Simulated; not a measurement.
`CC[SiH](C)F` + `C[O][GeH]([OH])[OH]` → `C[O][GeH]([OH])[O]C` + `CC[SiH2]F`  (substitution at a C–Si bond)

Computed with an electronic-structure code on PBE0-D4/def2-TZVP structures; ΔE is electronic, products minus reactants. CCSD(T)/CBS is the MP2 limit (def2-TZVPP, def2-QZVPP) plus CCSD(T) − MP2 in def2-TZVPP, frozen cores. This one scheme is used for every species. Functionals use def2-TZVPP. B3LYP here is the variant with VWN-RPA as its local correlation; programs differ in this. For Ge outer-core shells are correlated without core-valence functions, which leaves a few kJ/mol of doubt a bond. Scalar relativity is left out up to krypton. Each species was taken in one conformer, which may not be the lowest.

```json
{"level": "PBE-D4", "ΔE (kJ/mol)": "105.4", "difference from CCSD(T)/CBS": "-1.9"}
{"level": "B3LYP-D4", "ΔE (kJ/mol)": "100.3", "difference from CCSD(T)/CBS": "-7.0"}
{"level": "ωB97M-V", "ΔE (kJ/mol)": "107.1", "difference from CCSD(T)/CBS": "-0.2"}
{"level": "B2PLYP", "ΔE (kJ/mol)": "103.0", "difference from CCSD(T)/CBS": "-4.3"}
{"level": "PBE", "ΔE (kJ/mol)": "105.3", "difference from CCSD(T)/CBS": "-2.0"}
{"level": "r2SCAN", "ΔE (kJ/mol)": "108.5", "difference from CCSD(T)/CBS": "1.2"}
{"level": "PBE0", "ΔE (kJ/mol)": "107.4", "difference from CCSD(T)/CBS": "0.1"}
{"level": "B3LYP", "ΔE (kJ/mol)": "100.1", "difference from CCSD(T)/CBS": "-7.2"}
{"level": "MP2/def2-TZVPP", "ΔE (kJ/mol)": "110.0", "difference from CCSD(T)/CBS": "2.7"}
{"level": "CCSD/def2-TZVPP", "ΔE (kJ/mol)": "103.2", "difference from CCSD(T)/CBS": "-4.1"}
{"level": "HF/def2-QZVPP", "ΔE (kJ/mol)": "92.7", "difference from CCSD(T)/CBS": "-14.6"}
{"level": "MP2/def2-QZVPP", "ΔE (kJ/mol)": "112.0", "difference from CCSD(T)/CBS": "4.7"}
{"level": "SCS-MP2/def2-QZVPP", "ΔE (kJ/mol)": "104.4", "difference from CCSD(T)/CBS": "-2.9"}
{"level": "HF/CBS(def2)", "ΔE (kJ/mol)": "92.6", "difference from CCSD(T)/CBS": "-14.7"}
{"level": "MP2/CBS(def2)", "ΔE (kJ/mol)": "113.7", "difference from CCSD(T)/CBS": "6.4"}
{"level": "CCSD/CBS(def2)", "ΔE (kJ/mol)": "106.9", "difference from CCSD(T)/CBS": "-0.4"}
{"level": "CCSD(T)/CBS", "ΔE (kJ/mol)": "107.3", "difference from CCSD(T)/CBS": "0"}
```

Largest T1 diagnostic among the species: 0.012.

In def2-TZVPP, CCSD(T) changes the Hartree–Fock value by +10.8 kJ/mol (the triples alone add +0.4 kJ/mol) and MP2 changes it by +17.1 kJ/mol.

CCSD(T)/CBS has its own doubt, a few kJ/mol and more with outer-core shells, so smaller differences from it don't rank the levels.

Wall-clock times of runs on species here (11 to 14 atoms): PBE0-D4/def2-TZVPP single point (4 runs), 1.3 to 3.7 s each on 2 to 4 threads, plus one NVIDIA H100 GPU for one of the runs; wB97M-V/def2-TZVPP single point (4 runs), 3.7 to 14 s each on 2 to 4 threads, plus one NVIDIA H100 GPU for one of the runs; PBE0-D4/def2-TZVP relaxation (4 runs), 8 to 40 s each on 2 to 4 threads, plus one NVIDIA H100 GPU for 2 of the runs; PBE0-D4/def2-TZVP vibrational analysis (3 runs), 81 s to 3.4 min each on 2 to 4 threads, plus one NVIDIA H100 GPU for one of the runs. They ran on various AMD EPYC and Arm Neoverse processors. The hosts and some GPUs were shared with other jobs. The program was a development build.
